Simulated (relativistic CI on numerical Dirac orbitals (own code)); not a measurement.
## Electric-dipole transitions in Cn XCIX

These numbers are calculated, not measured: Dirac-Coulomb-Breit CI, orbitals from a KLI potential per configuration, a model potential for QED, unscaled Slater integrals (own radial code, finite nucleus).

CI space (outside the closed core [Ne]): 3s²3p², 3s²3p3d, 3s3p³, 3s²3d², 3p⁴, 3s3p²3d, 3p²3d², 3s3p3d², 3p³3d, 3s²3d4s, 3s²3p4s, 3s²3d4p, 3s²3p4p, 3s3p3d4s, 3s²3p4d, 3p³4s. Levels of other configurations are missing.

```csv
λ vac (Å),Lower,Upper,A (s⁻¹),log gf,S velocity/length
3.5444,3s²3p3d ³F°2 [6],3s²3d² ³F2 [42],1.25e+14,0.07,0.99
3.5752,3s3p³ ³P°2 [4],3s²3d² ³F2 [39],1.03e+14,0.00,1.01
3.5873,3s²3p3d ³P°2 [10],3s²3d² ³P1 [77],2.79e+14,0.21,0.97
3.5898,3s3p²3d ³D1 [8],3s3p3d² ³D°1 [56],2.48e+14,0.16,0.99
3.5911,3s²3p² ³P0 [1],3s²3p3d ³D°1 [7],3.37e+14,0.29,1.02
3.5913,3s²3p² ³P1 [2],3s3p³ ¹D°2 [25],9.17e+13,-0.05,1.02
3.5924,3s3p²3d ³D2 [13],3s3p3d² ³D°1 [99],3.01e+14,0.24,0.97
3.5944,3s²3p² ³P1 [2],3s²3p3d ³P°1 [24],2.93e+14,0.23,1.01
3.5957,3s²3p3d ³P°2 [10],3s²3d² ³P2 [76],2.22e+14,0.33,1.00
3.5965,3s3p²3d ³D2 [9],3s3p3d² ³D°2 [57],2.88e+14,0.45,0.99
3.6017,3s3p³ ¹P°1 [5],3s3p²3d ³D1 [40],3.26e+14,0.28,1.01
3.6046,3s²3p² ¹D2 [3],3s3p³ ¹D°2 [25],2.80e+14,0.44,1.02
3.6048,3s²3p3d ³F°3 [11],3s²3d² ¹G4 [75],2.51e+14,0.64,1.03
3.6070,3s3p²3d ³G4 [30],3s3p3d² ³F°4 [149],1.87e+14,0.52,1.01
3.6094,3s3p²3d ³D3 [12],3s3p3d² ³F°4 [96],2.59e+14,0.66,1.03
3.6106,3s3p³ ³P°2 [4],3s3p²3d ³D2 [38],1.78e+14,0.24,1.02
3.6151,3s3p²3d ³D2 [13],3s3p3d² ³G°3 [98],1.98e+14,0.43,1.03
3.6163,3s²3p3d ³F°3 [11],3s²3d² ³F3 [74],1.95e+14,0.43,1.00
3.6166,3s3p²3d ³D2 [13],3s3p3d² ³D°2 [97],2.13e+14,0.32,1.00
3.6221,3s3p²3d ³D3 [12],3s3p3d² ³F°3 [95],1.83e+14,0.40,1.01
3.6328,3s²3p² ¹D2 [3],3s²3p3d ³F°3 [22],1.44e+14,0.30,1.03
3.6386,3s3p³ ³P°2 [4],3s3p²3d ¹F3 [34],9.29e+13,0.11,1.03
3.6459,3s²3p3d ³D°1 [7],3s²3d² ³F2 [42],3.86e+14,0.58,1.02
3.6648,3s²3p² ¹D2 [3],3s3p³ ³P°1 [21],1.74e+14,0.02,1.00
3.6655,3s3p³ ¹D°2 [25],3s3p²3d ³F2 [137],3.14e+14,0.50,1.00
3.6659,3s²3p3d ³F°2 [6],3s3p²3d ³F3 [36],1.10e+14,0.19,1.03
3.6685,3s3p²3d ³D2 [9],3p³3d ³F°3 [53],1.78e+14,0.40,1.04
3.6719,3s²3p3d ³F°3 [22],3s3p²3d ³F3 [133],2.27e+14,0.51,1.00
3.6805,3s²3p3d ³F°2 [6],3s3p²3d ¹F3 [34],7.79e+13,0.04,1.02
3.7090,3s²3d² ³F2 [42],3s3p3d² ³G°3 [156],3.99e+14,0.76,1.04
```

Terms are leading LS components. Brackets give the number of a level in order of energy, since labels repeat. The list gives strong lines, with weight on those to low levels, among the lowest 200 of 434 levels, so that lines to higher ones, which can be the strongest, are missing. Levels whose partners in the same complex of configurations lie outside the list can be far off, and so can their lines. Rates are taken at the computed energies, electric ones in the length gauge. A velocity-to-length ratio far from 1 marks an uncertain rate.

At this charge energies of transitions that change n are usually good to better than 1 %, and those within a shell (Δn = 0) to a few per cent.

LS names give the leading component of a level, which can be under half, so a name can repeat, a term be missing and a line seem to break the LS rules.

The run behind this took 0.6 s on one thread (processor not recorded).
